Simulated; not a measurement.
Basis sets compared for W(CtBu)Me3 (C8H18W). Total charge 0; singlet. Geometry PBE-D4/def2-SVP. The program on 4 threads of Arm Neoverse V2 on a shared host; times are rough, and most runs start from earlier orbitals.

Cartesian coordinates in Å:
```
W 1.0800 0.4674 -1.1976
C -0.0585 -0.0244 0.0629
C -1.0151 -0.4436 1.1288
C -2.4613 -0.2884 0.6046
C -0.7491 -1.9213 1.4977
C -0.8123 0.4500 2.3742
H -2.6710 0.7648 0.3290
H -3.1916 -0.5962 1.3830
H -2.6257 -0.9173 -0.2935
H -1.4509 -2.2559 2.2912
H 0.2862 -2.0553 1.8710
H -0.8835 -2.5793 0.6156
H -0.9927 1.5161 2.1294
H 0.2218 0.3575 2.7629
H -1.5151 0.1551 3.1824
C 0.6562 2.5321 -1.4008
H 1.3285 2.9843 -2.1696
H 0.7908 3.0796 -0.4424
H -0.3993 2.6904 -1.7154
C 0.4899 -0.7458 -2.8297
H 1.1459 -0.5435 -3.7108
H -0.5647 -0.5383 -3.1177
H 0.5479 -1.8284 -2.5826
C 2.9479 -0.0029 -0.3186
H 3.0208 -1.0783 -0.0452
H 3.0995 0.5777 0.6186
H 3.7752 0.2437 -1.0275
```

In the def2 sets W takes a core potential; there is no spin–orbit coupling. The restricted singlet is unstable towards broken spin symmetry in Hartree–Fock (as tested in another run); at PBE-D4/def2-SVP, PBE-D4/def2-TZVP, PBE0-D4/def2-SVP, PBE0-D4/def2-TZVP this wasn't settled.

| level | functions | energy (Eh) | HOMO (eV) | LUMO (eV) | wall time |
| --- | --- | --- | --- | --- | --- |
| PBE-D4/def2-SVP | 234 | -382.1203 | -5.02 | -1.77 | 4.3 s |
| PBE0-D4/def2-SVP | 234 | -382.1163 | -6.15 | -0.98 | 7 s |

**Question.** Estimate the rows for PBE-D4/def2-TZVP, PBE0-D4/def2-TZVP.

**Answer.** 
```csv
level,functions,energy (Eh),HOMO (eV),LUMO (eV),wall time
PBE-D4/def2-TZVP,396,-382.4777,-5.09,-1.92,8 s
PBE0-D4/def2-TZVP,396,-382.4667,-6.17,-1.08,15 s
```
